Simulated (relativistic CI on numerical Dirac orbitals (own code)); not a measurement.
**Level scheme of Lv LXIV**

Computed by Dirac-Coulomb-Breit CI, KLI orbitals optimised for each configuration, QED by a radiative potential, unscaled Slater integrals (own radial code, finite nucleus).

Configuration list (outside the closed core [Ar] 3d10): 4s2.4p6.4d10.4f7, 4s2.4p6.4d9.4f8, 4s2.4p6.4d10.4f6.5s, 4s2.4p5.4d10.4f8, 4s2.4p6.4d10.4f5.5s2, 4s2.4p6.4d10.4f6.5p, 4s.4p6.4d10.4f8, 4s2.4p6.4d10.4f6.6s, 4p6.4d10.4f9, 4p6.4d10.4f7.5s2. Levels of other configurations are missing.

```
No.     Configuration  Term     J   E (eV)    %  Next component (%)  Lifetime (s)   jj configuration (%)
 41  4s2.4p6.4d10.4f7   2G°   9/2  107.009   17              15 6G°      8.25e-07   4f5/2^4 4f7/2^3 (97)
 42  4s2.4p6.4d10.4f7   4K°  15/2  107.455   28              21 4I°      1.12e-06   4f5/2^4 4f7/2^3 (99)
 43  4s2.4p6.4d10.4f7   6G°  11/2  107.470   21              21 4K°      7.00e-07   4f5/2^4 4f7/2^3 (97)
 44  4s2.4p6.4d10.4f7   4G°   7/2  107.682   35              17 2G°      1.07e-06   4f5/2^4 4f7/2^3 (97)
 45  4s2.4p6.4d10.4f7   2I°  13/2  107.991   18              14 4H°      1.20e-06   4f5/2^4 4f7/2^3 (97)
 46  4s2.4p6.4d10.4f7   4I°  15/2  108.262   26              23 2K°      1.56e-06   4f5/2^4 4f7/2^3 (99)
 47  4s2.4p6.4d10.4f7   2H°   9/2  108.549   35              25 4I°      1.81e-06   4f5/2^4 4f7/2^3 (98)
 48  4s2.4p6.4d10.4f7   2M°  19/2  108.777   34              23 4L°      2.44e-05   4f5/2^4 4f7/2^3 (99)
 49  4s2.4p6.4d10.4f7   4D°   5/2  108.922   20              15 4G°      5.43e-07   4f5/2^4 4f7/2^3 (96)
 50  4s2.4p6.4d10.4f7   2L°  17/2  108.971   37              29 2M°      1.80e-05   4f5/2^4 4f7/2^3 (98)
 51  4s2.4p6.4d10.4f7   2I°  13/2  109.871   46              20 4I°      5.47e-06   4f5/2^4 4f7/2^3 (99)
 52  4s2.4p6.4d10.4f7   4L°  17/2  109.936   36              29 4K°      2.02e-06   4f5/2^4 4f7/2^3 (99)
 53  4s2.4p6.4d10.4f7   4H°   9/2  111.309   28              15 4G°      7.43e-07   4f5/2^4 4f7/2^3 (97)
 54  4s2.4p6.4d10.4f7   2K°  13/2  111.582   20              20 4H°      1.45e-06   4f5/2^4 4f7/2^3 (96)
 55  4s2.4p6.4d10.4f7   4H°  11/2  111.659   26              18 4I°      1.33e-06   4f5/2^4 4f7/2^3 (96)
 56  4s2.4p6.4d10.4f7   4D°   3/2  111.793   33              25 4F°      8.21e-07   4f5/2^4 4f7/2^3 (92)
 57  4s2.4p6.4d10.4f7   4F°   7/2  112.397   24              18 2F°      1.71e-06   4f5/2^4 4f7/2^3 (96)
 58  4s2.4p6.4d10.4f7   2F°   5/2  112.663   40              39 4G°      2.86e-06   4f5/2^4 4f7/2^3 (94)
 59  4s2.4p6.4d10.4f7   4D°   1/2  113.509   44              37 2P°      8.60e-06   4f5/2^4 4f7/2^3 (94)
 60  4s2.4p6.4d10.4f7   4F°   3/2  114.138   28              20 4D°      9.66e-07   4f5/2^4 4f7/2^3 (91)
 61  4s2.4p6.4d10.4f7   4H°   7/2  114.216   30              17 4F°      8.04e-07   4f5/2^4 4f7/2^3 (96)
 62  4s2.4p6.4d10.4f7   2I°  13/2  115.141   19              18 2K°      9.67e-07   4f5/2^4 4f7/2^3 (97)
 63  4s2.4p6.4d10.4f7   2I°  11/2  115.281   24              22 2H°      1.34e-06   4f5/2^4 4f7/2^3 (96)
 64  4s2.4p6.4d10.4f7   4K°  15/2  115.636   29              27 2K°      2.26e-06   4f5/2^4 4f7/2^3 (98)
 65  4s2.4p6.4d10.4f7   4D°   5/2  115.726   40              18 4P°      1.44e-06   4f5/2^4 4f7/2^3 (97)
 66  4s2.4p6.4d10.4f7   2G°   7/2  116.268   33              23 4G°      1.24e-06   4f5/2^4 4f7/2^3 (96)
 67  4s2.4p6.4d10.4f7   2L°  17/2  116.933   32              30 2M°      6.19e-05   4f5/2^4 4f7/2^3 (97)
 68  4s2.4p6.4d10.4f7   2G°   9/2  117.304   27              27 4G°      2.35e-06   4f5/2^4 4f7/2^3 (97)
 69  4s2.4p6.4d10.4f7   2M°  19/2  118.235   46              32 4L°      4.00e-05   4f5/2^4 4f7/2^3 (97)
 70  4s2.4p6.4d10.4f7   4G°  11/2  119.519   29              21 2H°      2.15e-06   4f5/2^4 4f7/2^3 (97)
 71  4s2.4p6.4d10.4f7   4I°   9/2  120.237   27              21 2G°      1.00e-06   4f5/2^4 4f7/2^3 (93)
 72  4s2.4p6.4d10.4f7   4D°   3/2  121.079   27              25 2D°      9.14e-07   4f5/2^4 4f7/2^3 (92)
 73  4s2.4p6.4d10.4f7   2F°   5/2  123.756   31              30 4G°      2.96e-06   4f5/2^4 4f7/2^3 (91)
 74  4s2.4p6.4d10.4f7   4D°   7/2  124.040   28              21 2F°      2.45e-06   4f5/2^4 4f7/2^3 (95)
 75  4s2.4p6.4d10.4f7   2I°  11/2  124.191   24              19 4H°      1.61e-06   4f5/2^4 4f7/2^3 (96)
 76  4s2.4p6.4d10.4f7   2G°   7/2  125.430   32              23 4D°      2.78e-06   4f5/2^4 4f7/2^3 (94)
 77  4s2.4p6.4d10.4f7   2I°  13/2  125.565   38              27 4H°      6.26e-06   4f5/2^4 4f7/2^3 (95)
 78  4s2.4p6.4d10.4f7   4D°   1/2  125.646   49              25 2P°      9.41e-07   4f5/2^4 4f7/2^3 (81)
 79  4s2.4p6.4d10.4f7   2G°   9/2  128.404   25              22 4I°      1.25e-06   4f5/2^4 4f7/2^3 (95)
 80  4s2.4p6.4d10.4f7   2L°  15/2  128.623   35              28 2K°      5.63e-06   4f5/2^4 4f7/2^3 (92)
 81  4s2.4p6.4d10.4f7   2F°   5/2  128.859   45              17 4G°      2.58e-06   4f5/2^4 4f7/2^3 (90)
 82  4s2.4p6.4d10.4f7   4G°   5/2  130.499   27              24 2D°      1.07e-06   4f5/2^4 4f7/2^3 (94)
 83  4s2.4p6.4d10.4f7   2I°  11/2  131.825   36              35 4I°      1.99e-06   4f5/2^4 4f7/2^3 (94)
 84  4s2.4p6.4d10.4f7   2D°   3/2  132.688   37              37 4D°      1.68e-06   4f5/2^4 4f7/2^3 (93)
 85  4s2.4p6.4d10.4f7   2K°  13/2  133.935   43              20 2I°      1.08e-05   4f5/2^4 4f7/2^3 (92)
 86  4s2.4p6.4d10.4f7   4G°   7/2  134.766   34              19 2F°      8.50e-07   4f5/2^4 4f7/2^3 (89)
 87  4s2.4p6.4d10.4f7   2H°   9/2  135.871   28              25 2G°      4.64e-06   4f5/2^4 4f7/2^3 (90)
 88  4s2.4p6.4d10.4f7   2H°  11/2  136.147   31              27 4G°      1.90e-06   4f5/2^4 4f7/2^3 (92)
 89  4s2.4p6.4d10.4f7   2G°   7/2  137.157   24              15 2F°      6.04e-07   4f5/2^4 4f7/2^3 (64)
 90  4s2.4p6.4d10.4f7   8S°   7/2  137.482   19              16 2G°      3.10e-07   4f5/2^3 4f7/2^4 (61)
 91  4s2.4p6.4d10.4f7   4I°  15/2  137.736   45              38 2K°      4.60e-06   4f5/2^4 4f7/2^3 (95)
 92  4s2.4p6.4d10.4f7   2P°   3/2  138.010   31              24 2D°      1.55e-06   4f5/2^4 4f7/2^3 (95)
 93  4s2.4p6.4d10.4f7   2P°   1/2  141.086   35              31 2S°      2.22e-06   4f5/2^4 4f7/2^3 (94)
 94  4s2.4p6.4d10.4f7   2G°   9/2  141.693   40              22 2H°      6.50e-06   4f5/2^4 4f7/2^3 (91)
 95  4s2.4p6.4d10.4f7   2D°   5/2  141.807   39              17 4D°      1.25e-06   4f5/2^4 4f7/2^3 (90)
 96  4s2.4p6.4d10.4f7   2G°   9/2  142.763   29              15 6D°      6.23e-07   4f5/2^4 4f7/2^3 (54)
 97  4s2.4p6.4d10.4f7   6D°   9/2  143.565   20              19 2G°      5.21e-07   4f5/2^3 4f7/2^4 (55)
 98  4s2.4p6.4d10.4f7   6I°  17/2  144.518   34              32 4N°      3.71e-07   4f5/2^3 4f7/2^4 (97)
 99  4s2.4p6.4d10.4f7   4G°  11/2  146.266   37              33 6I°      4.01e-07   4f5/2^3 4f7/2^4 (95)
100  4s2.4p6.4d10.4f7   6I°  15/2  146.389   39              20 4L°      4.95e-07   4f5/2^3 4f7/2^4 (95)
101  4s2.4p6.4d10.4f7   6I°  13/2  146.706   41              26 2I°      4.56e-07   4f5/2^3 4f7/2^4 (95)
102  4s2.4p6.4d10.4f7   4N°  23/2  146.931   50              50 2Q°      9.95e-07  4f5/2^3 4f7/2^4 (100)
103  4s2.4p6.4d10.4f7   6P°   5/2  147.407   39              15 4G°      2.19e-07   4f5/2^3 4f7/2^4 (95)
104  4s2.4p6.4d10.4f7   4L°  19/2  148.214   49              44 4N°      7.26e-07   4f5/2^3 4f7/2^4 (98)
105  4s2.4p6.4d10.4f7   6D°   7/2  148.594   24              18 6I°      2.97e-07   4f5/2^3 4f7/2^4 (93)
106  4s2.4p6.4d10.4f7   4N°  21/2  148.716   64              34 2N°      9.92e-07   4f5/2^3 4f7/2^4 (99)
107  4s2.4p6.4d10.4f7   2Q°  25/2  148.941  100                          5.13e-06  4f5/2^3 4f7/2^4 (100)
108  4s2.4p6.4d10.4f7   6D°   3/2  149.995   28              22 6G°      2.49e-07   4f5/2^3 4f7/2^4 (96)
109  4s2.4p6.4d10.4f7   2H°  11/2  150.335   38              30 4G°      3.49e-06   4f5/2^4 4f7/2^3 (85)
110  4s2.4p6.4d10.4f7   4L°  17/2  150.971   69              14 2L°      6.68e-07   4f5/2^3 4f7/2^4 (99)
```

Energies count from the lowest computed level; ° marks odd parity; lifetimes are radiative, by E1, M1, E2, M2 decay to levels of this space only. Filled j subshells are mostly left out of the jj labels.

The mean weight of the leading LS term, summed over parents, in these 70 levels is 34 %, and that of the leading jj configuration (from the same eigenvectors) 93 %, so jj coupling describes them better and the LS labels are nominal.

At this charge energies of transitions that change n are usually good to better than 1 %, and those within a shell (Δn = 0) to a few per cent.

LS names give the leading component of a level, which can be under half, so a name can repeat, a term be missing and a line seem to break the LS rules.

The run behind this took 11 s of wall time on one thread (processor not recorded).
